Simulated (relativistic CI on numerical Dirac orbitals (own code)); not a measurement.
# Sensitivity of the levels of Ds²⁹⁺ to α and to the nuclear radius

Calculated at this level of theory: Dirac-Coulomb-Breit CI, KLI orbitals optimised for each configuration, derivatives by finite differences, unscaled Slater integrals, QED left out (own radial code, finite nucleus).

CI space (outside the closed core [Xe] 4f14 5d10): 5f6s², 5f³, 5f²6s, 5f6s6p, 5f²6p, 5f6p², 6s²6p, 5f6s6d. Levels of other configurations are missing.

With x = (α/α₀)² − 1 an excitation energy changes as ω = ω₀ + qx; K = 2q/ω₀ is the relative enhancement. Terms are leading LS components, so labels can repeat. The field-shift factor is F = δν/δ⟨r²⟩ for the transition from the lowest level.

Lowest level 5f³ ⁴I°9/2.

| Level | ω₀ (cm⁻¹) | q (cm⁻¹) | F (GHz/fm²) |
| --- | --- | --- | --- |
| 5f³ ²D°3/2 | 28608.8 | -3382 | 7.72 |
| 5f³ ⁴G°5/2 | 46366.2 | -8510 | 70.4 |
| 5f³ ⁴I°11/2 | 51931.7 | 49660 | 30.4 |
| 5f³ ²G°9/2 | 68124.3 | 46290 | 32 |
| 5f³ ⁴I°13/2 | 76615.2 | 53940 | 36.6 |
| 5f²6s ⁴H7/2 | 77671.3 | -1.41e+06 | 9180 |
| 5f³ ⁴F°5/2 | 77918.1 | 47720 | 35.2 |
| 5f³ ⁴S°3/2 | 78188.9 | 45750 | 38 |
| 5f³ ²G°7/2 | 79997.1 | 47770 | 35.1 |
| 5f²6s ⁴H9/2 | 87260.0 | -1.403e+06 | 9140 |
| 5f³ ²K°15/2 | 91612.4 | 53740 | 36.3 |
| 5f³ ⁴G°7/2 | 91698.1 | 48930 | 51 |
| 5f²6s ⁴F3/2 | 95564.3 | -1.408e+06 | 9180 |

At this charge transitions that keep the count of f electrons are usually good to a few per cent. Terms inside the open d or f shell come out 10 to 20 % too wide with unscaled integrals. Levels that differ in their count of f electrons can be misplaced by several ten thousand cm⁻¹, since the correlation energy of f electrons is missing or only estimated; rates across such gaps can be off by orders of magnitude.

Task: Which transition from the lowest level has the largest |K|?

Result: 5f²6s ⁴H7/2 at 77671.3 cm⁻¹, K = -36.3.
